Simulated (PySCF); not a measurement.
**Finite-field polarisability of P⁺ (phosphorus, charge +1)**

[Ne] 3s2 3p2, high-spin 3P determinant. Computed with PySCF 2.14 in aug-cc-pV(T+d)Z with one added diffuse shell each of s, p, d, f type (7s6p5d3f, 71 functions), with no relativity, point nucleus. Frozen: [Ne]. Energy changes in a uniform field (μhartree):

```tsv
axis	F (au)	HF	MP2	CCSD	CCSD(T)
x	0.0038	-101.935	-98.246	-97.799	-97.765
x	0.0076	-407.796	-393.060	-391.263	-391.127
y	0.0037	-100.621	-98.026	-96.889	-96.829
y	0.0074	-402.635	-392.264	-387.713	-387.473
```

By symmetry the remaining axis equals y.

Q: Derive α along x at CCSD(T) from the two fields.

A: With ΔE = −αF²/2 − γF⁴/24, α = −(16 ΔE(F) − ΔE(2F))/(6F²) = 13.54 bohr³.

Q: And the mean polarisability at each level?

A: The components xx, yy, zz at CCSD(T) are 13.54, 14.14, 14.14, the third axis being equal by symmetry to one of the two computed. Means: HF 14.50, MP2 14.08, CCSD 13.95, CCSD(T) 13.94 bohr³.
